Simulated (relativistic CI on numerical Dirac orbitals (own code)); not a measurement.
One change at a time: Cn⁹⁴⁺

Base calculation: Dirac-Coulomb-Breit CI, separate exchange-only KLI orbitals for each configuration, a model potential for QED, unscaled Slater integrals.

Configurations in the expansion (outside the closed core [Ne]): 3s2 3p6, 3s2 3p5 3d, 3s 3p6 3d, 3s2 3p5 4s, 3s2 3p5 4p, 3s2 3p5 4d, 3s2 3p5 4f, 3s 3p6 4s, 3s 3p6 4p, 3s2 3p5 5s, 3p6 3d 4p, 3s 3p6 4d, 3s 3p6 4f, 3s2 3p5 5p, 3s2 3p5 5d, 3s2 3p5 5f, 3s2 3p5 5g, 3s2 3p5 6s, 3s2 3p5 6p, 3s 3p6 5s, 3s2 3p5 6d, 3s 3p6 5p, 3p6 3d2, 3p5 3d3, 3p5 3d2 4s, 3p5 3d2 4p, 3p5 3d2 4d, 3p5 3d2 4f, 3p6 3d 4s, 3p5 3d 4s2, 3p5 3d 4s 4p, 3p5 3d 4s 4d, 3p5 3d 4s 4f. Double excitations out of closed p, d and f shells are left out; levels of such configurations are missing from the list, as are those of other unlisted configurations, and high levels can miss mixing partners. These lack a partner that the ground configuration has and come out too high: 3s2 3p5 5s, 3s2 3p5 5p, 3s2 3p5 5d, 3s2 3p5 5f, 3s2 3p5 5g.

Variants: (1) QED terms removed; (2) one mean potential for all configurations. Shifts of the energy above 3s2 3p6 1S_0, in eV, for the lowest level and the first level of each name with at least 55 % of one term (blank where a level changes its place among those of its configuration and J or its character, or is not in the variant):

```tsv
Level	Base	Δ(1)	Δ(2)
3s2 3p6 1S_0	0.00	0.00	0.00
3s2 3p5 3d 3P°_0	413.06	+5.71	-1.14
3s2 3p5 3d 3P°_1	434.58	+5.70	-1.14
3s2 3p5 3d 3F°_4	951.42	+4.75	-1.14
3s2 3p5 3d 3D°_3	980.54	+4.75	-1.14
3s2 3p5 3d 1P°_1	1030.26	+4.75	-1.14
3s2 3p5 3d 3F°_2	3352.78	+6.96	-1.13
3s 3p6 3d 3D_1	3777.88	+25.60	-1.02
3s 3p6 3d 3D_2	3791.49	+25.60	-1.02
3s 3p6 3d 3D_3	4305.86	+24.63	-1.02
3s 3p6 3d 1D_2	4332.74	+24.65	-1.02
3s2 3p5 4s 3P°_2	5715.93	-4.53	-3.12
3s2 3p5 4s 1P°_1	5723.58	-4.51	-3.08
3s2 3p5 4p 3D_3	7019.71	+2.79	-2.83
3s2 3p5 4p 1P_1	7019.83	+2.79	-2.83
3s2 3p5 4p 3P_2	7030.46	+2.80	-2.80
3s2 3p5 4p 1S_0	7067.94	+2.76	-2.67
3s2 3p5 4d 3P°_0	7210.94	+5.24	-3.07
3s2 3p5 4d 3P°_1	7219.25	+5.24	-3.06
3s2 3p5 4d 3F°_4	7431.52	+4.87	-3.03
3s2 3p5 4d 1P°_1	7436.58	+4.88	-3.02
3s2 3p5 4d 3D°_3	7442.51	+4.87	-3.00
```

At this charge energies of transitions that change n are usually good to better than 1 %, and those within a shell (Δn = 0) to a few per cent.

Ionisation energy from the two ground configurations alone: base 15492 eV; QED terms removed 15497.6 eV.

LS names give the leading component of a level, which can be under half, so a name can repeat, a term be missing and a line seem to break the LS rules.

Timing: 3 timed runs behind this took 1.4 to 4.8 s of wall time each, on one thread of Arm Neoverse V1. The hosts were shared with other jobs.
